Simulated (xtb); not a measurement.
xtb input:

```bash
xtb mol.xyz --gfn 1 --sp --chrg 0 --uhf 2
```
mol.xyz:
```
3

O     -1.25481271     0.72747206    -0.00013333
Se     0.02740695    -0.38266873    -0.00018516
O      1.13833316     0.89887003     0.00092026
```

Predict the final energy.

-12.49676 Eh (GFN1-xTB).
